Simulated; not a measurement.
Results of a calculation; reference values are marked as such.
Cn0.9+, 111.1 electrons, occupied as [Hg] 5f14 6p5.1 6d10 7s2 (fractional occupations, a model configuration).

Level of theory: scalar-relativistic Kohn-Sham, SCAN, spin-unpolarised, spherical densities, finite nucleus; meta-GGA in the generalised Kohn-Sham scheme; Fermi nuclear charge, rms radius 6.07 fm (estimated from 0.836 A^(1/3) + 0.57 fm) (a radial shooting solver on a logarithmic mesh with Libxc functionals).

Energy parts (eV):
total: -1276593.24
kinetic: 1689423.78
electron-nucleus: -3401042.51
Hartree: 453612.10
exchange-correlation: -18586.61

Orbitals (lengths in bohr, moments of r in powers of bohr; <r^-3> diverges for s and p1/2; r(max) is where P^2 peaks):
| orbital | occ. | eigenvalue (eV) | r(max) | <r^-3> |
|---|---|---|---|---|
| 1s | 2 | -192343.3 | 0.005268 | - |
| 2s | 2 | -39207.24 | 0.03428 | - |
| 2p | 6 | -29456.58 | 0.03183 | 116200 |
| 3s | 2 | -10529.68 | 0.09926 | - |
| 3p | 6 | -7923.176 | 0.1078 | 30620 |
| 3d | 10 | -6335.469 | 0.08954 | 2679 |
| 4s | 2 | -3020.249 | 0.2203 | - |
| 4p | 6 | -2175.979 | 0.2464 | 8894 |
| 4d | 10 | -1569.298 | 0.2493 | 734.9 |
| 4f | 14 | -1007.289 | 0.2105 | 172.0 |
| 5s | 2 | -788.5253 | 0.4394 | - |
| 5p | 6 | -509.2134 | 0.5037 | 2518 |
| 5d | 10 | -287.9762 | 0.5531 | 185.1 |
| 5f | 14 | -85.7401 | 0.6110 | 31.62 |
| 6s | 2 | -147.2969 | 0.8733 | - |
| 6p | 5.1 | -72.8279 | 1.058 | 495.6 |
| 6d | 10 | -18.4136 | 1.368 | 21.06 |
| 7s | 2 | -18.0462 | 2.023 | - |

The highest occupied level is 7s at -18.046 eV. The electron density at the nucleus is 4.052e+07 e/bohr^3 (large components only).

Run time: the calculation behind this took 0.17 s (wall time) on one thread (processor not recorded).
